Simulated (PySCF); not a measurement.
## $^{15}$N shieldings along a series

GIAO PBE0/pcSseg-1 on GFN2-xTB geometries (PySCF, gas phase, non-relativistic):

```tsv
SMILES	IAO charge (e) of N	σ(N) (ppm)
FC(F)CCCN[SiH3]	-0.682	247.6
FC(F)/C=C1/CN[SiH2]1	-0.693	245.6
CC/C(=C/C(F)F)CN[SiH3]	-0.675	243.6
FC(F)C1=CCN[SiH2]1	-0.687	250.4
FC(F)/C=C/CNC[SiH3]	-0.401	217.3
NC/C=C/C(F)F	-0.565	225.6
F/C(=C/CN[SiH3])C(F)F	-0.677	245.3
FC(F)C1=CCN1[SiH3]	-0.481	187.9
C/C(=C\CN[SiH3])C(F)F	-0.681	246.9
FC1(F)C=CCN[SiH2]1	-0.683	248.3
FC(F)/C=C\CN[SiH3]	-0.681	241.4
```

(1) Fit σ(N) as a line in the IAO charge of N. How well does it hold?

(2) A further member, `F[SiH](F)/C=C/CN[SiH3]`, has x = -0.671. What does the line predict, and what does the calculation give?

## Answers

(1) σ = 134.2 − 162.7 x, with x in e; correlation -0.86, rms deviation 9.4 ppm, largest 24.6 ppm at `FC(F)C1=CCN1[SiH3]`. A charge says how many electrons sit at the atom, not how easily they circulate, so such a line holds only within like compounds.

(2) The line gives 243.4 ppm; the calculation 254.8 ppm, a difference of 11.4 ppm, within the usual scatter of the fit.

Time and hardware: 12 timed runs behind this (PBE0/pcSseg-1 NMR shielding; inputs of 14 to 23 atoms) took 25 s to 3 min of wall time each (median 89 s), on one thread of various Arm Neoverse and Intel Xeon processors. The hosts were shared, so the times are rough.
